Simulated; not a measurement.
Reactions of CH5FOSSi (`OC[SiH](F)S`).

Gas-phase electronic energies from the program, PBE0-D4/def2-TZVP geometries. CCSD(T)/CBS adds triple-zeta CCSD(T) − MP2 to the extrapolated MP2 energy (def2 sets, frozen cores). This one scheme is used for every species. Functionals use def2-TZVPP. Scalar relativity is left out up to krypton. One conformer a species, not always the lowest. Close contacts that the SMILES don't draw, and that count in the energies: S···Al 2.53 Å in `F[SiH]([AlH2])S`.

```json
{"reaction": "`OC[SiH](F)S` + `[AlH2][NH][AlH2]` → `F[SiH]([AlH2])S` + `OC[NH][AlH2]`", "r2SCAN-D4 (eV)": "1.33", "CCSD(T)/CBS(def2) (eV)": "1.44"}
{"reaction": "`OC[SiH](F)S` + `C[S][Zn][OH]` → `OC[SiH](O)S` + `C[S][Zn][F]`", "r2SCAN-D4 (eV)": "0.07", "CCSD(T)/CBS(def2) (eV)": "0.07"}
{"reaction": "`OC[SiH](F)S` + `FCC[SiH3]` → `OC[SiH](F)CF` + `[SiH3]CS`", "r2SCAN-D4 (eV)": "1.18", "CCSD(T)/CBS(def2) (eV)": "1.14"}
{"reaction": "`OC[SiH](F)S` + `COC=S` → `CO[SiH](F)S` + `OCC=S`", "r2SCAN-D4 (eV)": "-1.21", "CCSD(T)/CBS(def2) (eV)": "-1.33"}
{"reaction": "`OC[SiH](F)S` + `Cl[SiH2]C#C[SiH2]Cl` → `OC[SiH](S)Cl` + `F[SiH2]C#C[SiH2]Cl`", "r2SCAN-D4 (eV)": "0.05", "CCSD(T)/CBS(def2) (eV)": "0.01"}
{"reaction": "`OC[SiH](F)S` + `C[SiH2]BN` → `OC[SiH2]S` + `C[SiH2]B(N)F`", "r2SCAN-D4 (eV)": "0.13", "CCSD(T)/CBS(def2) (eV)": "0.15"}
{"reaction": "`OC[SiH](F)S` + `CO[SiH3]` → `F[SiH]([SiH3])S` + `COCO`", "r2SCAN-D4 (eV)": "1.08", "CCSD(T)/CBS(def2) (eV)": "1.16"}
{"reaction": "`OC[SiH](F)S` + `NCCN` → `N[SiH](F)CO` + `NCCS`", "r2SCAN-D4 (eV)": "-0.29", "CCSD(T)/CBS(def2) (eV)": "-0.36"}
{"reaction": "`OC[SiH](F)S` + `NC=C(F)F` → `OC[SiH](F)F` + `N/C=C(/F)S`", "r2SCAN-D4 (eV)": "-1.14", "CCSD(T)/CBS(def2) (eV)": "-1.23"}
{"reaction": "`OC[SiH](F)S` + `O[Si]O[SiH3]` → `OC[SiH](O)F` + `[SiH3]O[Si]S`", "r2SCAN-D4 (eV)": "0.04", "CCSD(T)/CBS(def2) (eV)": "0.05"}
```

Largest T1 diagnostic: 0.017, for `COC=S`.

Wall times of runs on species here (7 to 12 atoms): PBE0-D4/def2-TZVPP single point (31 runs), 1.3 to 7 s each on 2 to 4 threads; r2SCAN-D4/def2-TZVPP single point (31 runs), 2.1 to 12 s each on 2 to 4 threads; CCSD(T)/def2-TZVPP single point (29 runs), 1.8 s to 10 min each on 2 to 4 threads, plus one NVIDIA H100 GPU for 3 of the runs; PBE0-D4/def2-TZVP vibrational analysis (25 runs), 60 s to 4.3 min each on 2 to 4 threads. They ran on various AMD EPYC, Arm Neoverse and Intel Xeon processors (where recorded). Some hosts and some GPUs were shared, and the program was a development build.
